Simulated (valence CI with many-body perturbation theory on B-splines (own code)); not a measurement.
E1 line list for Ts⁸⁴⁺

Level of theory: relativistic CI+MBPT: five valence electrons over a frozen Dirac-Fock core [Ar] 3d10, a basis of 9 s, 9 p, 8 d, 6 f, 3 g, 1 h functions for each j, with the one-electron correlation potential Σ1, the two-electron term Σ2, the three-electron term Σ3, Breit, model QED; selected CI, second order for the rest (own B-spline code, finite nucleus).

The last digits are not significant, and no measured levels were compared; by estimate large intervals hold to a few tenths of a per cent, small ones and those within an open d or f shell to about a per cent. Among the levels kept, up to 630 cm⁻¹ of a level comes from second order outside the variational space, and about a tenth of that is noise between levels of different J, which matters for small intervals. The start configuration was taken from a lighter ion of the sequence.

Lines 1 to 50 of 252 in falling wavelength, among levels below 159.78 Ry, chosen from the strongest by gf and those to the six lowest levels. Wavelengths and rates use the calculated energies. Electric multipoles are in the length gauge, E1 and E2 with the static RPA response of the core. Weak lines are less certain than strong ones. Lines between different terms over intervals too small for the method are left out, as are lines whose strength nearly cancels. The highest levels of a list are the least certain.

Levels are named by their leading jj configuration (3d3/2^4 stands for four electrons in 3d with j = 3/2), which in mixed levels can hold well under half, so a name can repeat and another be missing. Letters in brackets count levels of one name in rising energy.

```tsv
λ vac (Å)	Upper	Lower	A (s⁻¹)	S (a.u.) with core polarisation	S without
68.52	(4s 4p1/2^2 4p3/2 4d3/2) J=5/2 [a]	(4s^2 4p1/2 4p3/2 4d3/2) J=3/2 [b]	1.14e+10	1.08e-02	1.14e-02
66.60	(4s 4p1/2^2 4d3/2^2) J=5/2	(4s^2 4p1/2 4d3/2^2) J=3/2	2.82e+10	2.47e-02	2.59e-02
63.31	(4s 4p1/2^2 4p3/2 4d3/2) J=7/2	(4s^2 4p1/2 4p3/2 4d3/2) J=5/2 [b]	2.98e+10	2.99e-02	3.13e-02
59.89	(4s 4p1/2^2 4p3/2 4d3/2) J=3/2 [b]	(4s^2 4p1/2 4p3/2 4d3/2) J=1/2 [b]	1.17e+10	4.96e-03	5.20e-03
59.44	(4s 4p1/2^2 4d3/2^2) J=1/2	(4s^2 4p1/2 4d3/2^2) J=1/2	8.30e+10	1.72e-02	1.80e-02
59.41	(4s 4p1/2^2 4p3/2 4d3/2) J=3/2 [b]	(4s^2 4p1/2 4p3/2 4d3/2) J=3/2 [b]	2.63e+10	1.09e-02	1.14e-02
59.04	(4s 4p1/2^2 4p3/2 4d5/2) J=9/2	(4s^2 4p1/2 4p3/2 4d5/2) J=9/2	3.18e+10	3.23e-02	3.39e-02
59.00	(4s 4p1/2^2 4p3/2 4d5/2) J=7/2 [a]	(4s^2 4p1/2 4p3/2 4d5/2) J=7/2 [b]	1.86e+10	1.50e-02	1.58e-02
58.03	(4s 4p1/2^2 4p3/2 4d3/2) J=5/2 [a]	(4s^2 4p1/2 4p3/2 4d3/2) J=7/2	9.40e+09	5.44e-03	5.71e-03
57.88	(4s 4p1/2^2 4p3/2 4d5/2) J=7/2 [a]	(4s^2 4p1/2 4p3/2 4d5/2) J=5/2 [b]	2.57e+10	1.96e-02	2.06e-02
57.55	(4s 4p1/2^2 4p3/2^2) J=5/2	(4s^2 4p1/2 4p3/2^2) J=5/2	3.64e+10	2.06e-02	2.16e-02
57.38	(4s 4p1/2^2 4p3/2 4d3/2) J=1/2 [b]	(4s^2 4p1/2 4p3/2 4d3/2) J=1/2 [b]	3.48e+10	6.48e-03	6.80e-03
56.48	(4s 4p1/2^2 4d3/2^2) J=3/2	(4s^2 4p1/2 4d3/2^2) J=5/2	7.42e+10	2.64e-02	2.77e-02
56.41	(4s 4p1/2^2 4p3/2 4d3/2) J=5/2 [b]	(4s^2 4p1/2 4p3/2 4d3/2) J=5/2 [b]	2.68e+10	1.43e-02	1.50e-02
56.26	(4s 4p1/2^2 4p3/2 4d5/2) J=9/2	(4s^2 4p1/2 4p3/2 4d5/2) J=7/2 [a]	5.59e+10	4.91e-02	5.16e-02
55.99	(4s 4p1/2^2 4p3/2 4d5/2) J=7/2 [b]	(4s^2 4p1/2 4p3/2 4d5/2) J=7/2 [b]	1.73e+10	1.20e-02	1.26e-02
55.98	(4s 4p1/2^2 4p3/2 4d5/2) J=5/2 [a]	(4s^2 4p1/2 4p3/2 4d5/2) J=5/2 [a]	4.44e+10	2.31e-02	2.42e-02
55.96	(4s 4p1/2^2 4p3/2 4d3/2) J=5/2 [a]	(4s^2 4p1/2 4p3/2 4d3/2) J=3/2 [a]	1.47e+10	7.62e-03	8.00e-03
55.75	(4s 4p1/2^2 4p3/2 4d3/2) J=3/2 [a]	(4s^2 4p1/2 4p3/2 4d3/2) J=3/2 [a]	3.43e+10	1.17e-02	1.23e-02
55.56	(4s 4p1/2^2 4p3/2 4d3/2) J=1/2 [a]	(4s^2 4p1/2 4p3/2 4d3/2) J=1/2 [a]	5.29e+10	8.96e-03	9.41e-03
55.40	(4s 4p1/2^2 4p3/2 4d3/2) J=5/2 [a]	(4s^2 4p1/2 4p3/2 4d3/2) J=5/2 [a]	4.52e+10	2.28e-02	2.39e-02
55.29	(4s 4p1/2^2 4p3/2^2) J=5/2	(4s^2 4p1/2 4p3/2^2) J=3/2	5.18e+10	2.60e-02	2.72e-02
55.26	(4s 4p1/2^2 4p3/2 4d3/2) J=7/2	(4s^2 4p1/2 4p3/2 4d3/2) J=7/2	4.73e+10	3.15e-02	3.31e-02
55.20	(4s 4p1/2^2 4p3/2 4d3/2) J=3/2 [a]	(4s^2 4p1/2 4p3/2 4d3/2) J=5/2 [a]	3.84e+10	1.27e-02	1.34e-02
55.08	(4s 4p1/2^2 4p3/2 4d5/2) J=5/2 [a]	(4s^2 4p1/2 4p3/2 4d5/2) J=3/2 [a]	5.59e+10	2.77e-02	2.90e-02
54.98	(4s 4p1/2^2 4p3/2 4d5/2) J=7/2 [b]	(4s^2 4p1/2 4p3/2 4d5/2) J=5/2 [b]	2.83e+10	1.86e-02	1.95e-02
54.37	(4s 4p1/2^2 4p3/2 4d5/2) J=1/2	(4s^2 4p1/2 4p3/2 4d5/2) J=3/2 [b]	9.68e+10	1.54e-02	1.61e-02
53.91	(4s 4p1/2^2 4p3/2 4d5/2) J=3/2 [b]	(4s^2 4p1/2 4p3/2 4d5/2) J=1/2	4.80e+10	1.49e-02	1.56e-02
53.85	(4s 4p1/2^2 4d3/2^2) J=5/2	(4s^2 4p1/2 4d3/2^2) J=5/2	6.58e+10	3.04e-02	3.19e-02
53.70	(4s 4p1/2^2 4p3/2^2) J=1/2	(4s^2 4p1/2 4p3/2^2) J=1/2	1.16e+11	1.77e-02	1.85e-02
53.54	(4s 4p1/2^2 4p3/2 4d5/2) J=3/2 [b]	(4s^2 4p1/2 4p3/2 4d5/2) J=3/2 [b]	6.54e+10	1.98e-02	2.08e-02
53.15	(4s 4p1/2^2 4p3/2 4d5/2) J=3/2 [a]	(4s^2 4p1/2 4p3/2 4d5/2) J=5/2 [a]	8.70e+10	2.58e-02	2.71e-02
52.87	(4s 4p1/2^2 4p3/2 4d3/2) J=7/2	(4s^2 4p1/2 4p3/2 4d3/2) J=5/2 [a]	1.01e+10	5.89e-03	6.18e-03
52.33	(4s 4p1/2^2 4p3/2 4d5/2) J=3/2 [a]	(4s^2 4p1/2 4p3/2 4d5/2) J=3/2 [a]	2.34e+10	6.62e-03	6.94e-03
52.25	(4s 4p1/2^2 4p3/2 4d5/2) J=7/2 [a]	(4s^2 4p1/2 4p3/2 4d5/2) J=9/2	4.30e+10	2.42e-02	2.54e-02
51.39	(4s 4p1/2^2 4p3/2 4d5/2) J=5/2 [b]	(4s^2 4p1/2 4p3/2 4d5/2) J=7/2 [b]	1.14e+11	4.58e-02	4.80e-02
50.53	(4s 4p1/2^2 4p3/2 4d5/2) J=5/2 [b]	(4s^2 4p1/2 4p3/2 4d5/2) J=5/2 [b]	4.04e+10	1.55e-02	1.62e-02
50.46	(4s 4p1/2^2 4p3/2^2) J=3/2	(4s^2 4p1/2 4p3/2^2) J=5/2	1.30e+11	3.30e-02	3.46e-02
50.06	(4s 4p1/2^2 4p3/2 4d5/2) J=7/2 [a]	(4s^2 4p1/2 4p3/2 4d5/2) J=7/2 [a]	2.01e+10	9.97e-03	1.04e-02
49.92	(4s 4p1/2^2 4p3/2 4d3/2) J=5/2 [b]	(4s^2 4p1/2 4p3/2 4d3/2) J=7/2	1.19e+11	4.39e-02	4.61e-02
49.88	(4s 4p1/2^2 4p3/2 4d5/2) J=7/2 [b]	(4s^2 4p1/2 4p3/2 4d5/2) J=9/2	7.64e+10	3.74e-02	3.92e-02
49.78	(4s 4p1/2^2 4p3/2 4d3/2) J=3/2 [b]	(4s^2 4p1/2 4p3/2 4d3/2) J=1/2 [a]	2.19e+10	5.32e-03	5.57e-03
49.29	(4s 4p1/2^2 4p3/2 4d3/2) J=3/2 [b]	(4s^2 4p1/2 4p3/2 4d3/2) J=5/2 [a]	6.71e+10	1.59e-02	1.66e-02
48.97	(4s 4p1/2^2 4p3/2^2) J=1/2	(4s^2 4p1/2 4p3/2^2) J=3/2	7.66e+08	8.89e-05	9.20e-05
48.72	(4s 4p1/2^2 4p3/2^2) J=3/2	(4s^2 4p1/2 4p3/2^2) J=3/2	4.34e+10	9.91e-03	1.04e-02
48.33	(4s 4p1/2^2 4p3/2 4d5/2) J=3/2 [b]	(4s^2 4p1/2 4p3/2 4d5/2) J=5/2 [a]	2.35e+10	5.23e-03	5.48e-03
47.98	(4s 4p1/2^2 4p3/2 4d3/2) J=1/2 [b]	(4s^2 4p1/2 4p3/2 4d3/2) J=3/2 [a]	9.58e+10	1.05e-02	1.09e-02
47.88	(4s 4p1/2^2 4p3/2 4d5/2) J=7/2 [b]	(4s^2 4p1/2 4p3/2 4d5/2) J=7/2 [a]	3.62e+10	1.57e-02	1.64e-02
43.44	(4s 4p1/2^2 4d3/2^2) J=3/2	(4s 4p1/2^2 4p3/2 4d3/2) J=1/2 [b]	2.62e+10	4.24e-03	4.40e-03
43.40	(4s 4p1/2^2 4p3/2 4d3/2) J=5/2 [a]	(4s 4p1/2^2 4p3/2^2) J=3/2	2.45e+10	5.93e-03	6.19e-03
```

Time and hardware: the run behind this took 5.6 min on one thread of Intel Xeon Platinum 8259CL (Skylake/Cascade Lake). The host was shared with other jobs.
